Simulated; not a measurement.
`CNC(F)(F)F` + `C=CS` → `C=CSC(F)(F)F` + CH₃NH₂  (substitution at a C–N bond)

Gas-phase electronic energies from the program, PBE0-D4/def2-TZVP geometries. CCSD(T)/CBS is the MP2 limit (def2-TZVPP, def2-QZVPP) plus CCSD(T) − MP2 in def2-TZVPP, frozen cores. This one scheme is used for every species. Functionals use def2-TZVPP. B3LYP here is the variant with VWN-RPA as its local correlation; programs differ in this. One conformer a species, not always the lowest.

Task: Is it downhill or uphill in electronic energy at CCSD(T)/CBS, and by how much? (An estimate is asked.)

Result: Computed: Uphill: ΔE = +0.51 eV.

Task: What do these levels give: PBE0-D4, ωB97M-V, PBE, PBE0, B3LYP, HF/def2-TZVPP, MP2/def2-TZVPP, SCS-MP2/def2-TZVPP, CCSD/def2-TZVPP, CCSD(T)/def2-TZVPP, SCS-MP2/def2-QZVPP, MP2/CBS(def2)? (An estimate is asked.)

Result: The calculation gave: PBE0-D4 0.52, ωB97M-V 0.53, PBE 0.46, PBE0 0.55, B3LYP 0.54, HF/def2-TZVPP 0.74, MP2/def2-TZVPP 0.55, SCS-MP2/def2-TZVPP 0.56, CCSD/def2-TZVPP 0.60, CCSD(T)/def2-TZVPP 0.56, SCS-MP2/def2-QZVPP 0.53, MP2/CBS(def2) 0.49 eV.

Largest T1 diagnostic among the species: 0.013.

The D4 term adds −0.04 eV with B3LYP and −0.02 eV with PBE0; it sums over pairs of atoms, weighted by their polarisabilities, and B3LYP, whose exchange is more repulsive, gets the larger term. From PBE to PBE0 (25 % exact exchange), in def2-TZVPP and without D4, ΔE moves by +0.09 eV. In def2-TZVPP, CCSD(T) changes the Hartree–Fock value by −0.17 eV (the triples alone add −0.04 eV) and MP2 changes it by −0.19 eV.

Wall-clock times of runs on species here (7 to 10 atoms): PBE0-D4/def2-TZVPP single point (4 runs), 0.75 to 8.5 s each on 2 to 4 threads; CCSD(T)/def2-QZVPP single point, 5.6 min on 4 threads. They ran on various AMD EPYC and Intel Xeon processors (where recorded). Some hosts were shared, and the program was a development build.
